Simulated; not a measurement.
Species: O5+. Configuration: [He] 2s1 (the NIST ground configuration). All-electron calculation, non-relativistic Kohn-Sham, PBE, spin-polarised, spherical densities, point nucleus; open shells are filled with parallel spins first. Program: a radial shooting solver on a logarithmic mesh with Libxc functionals.

Unscreened Slater integrals over Kohn-Sham orbitals (hartree). They are taken over the spin-up orbitals.

integral,value
"F0(2s,2s)",1.0135
"F0(2s,1s)",1.4159
"G0(2s,1s)",0.13121
"F0(1s,1s)",4.7490

Timing: the calculation behind this needed 0.08 s on one thread (processor not recorded).
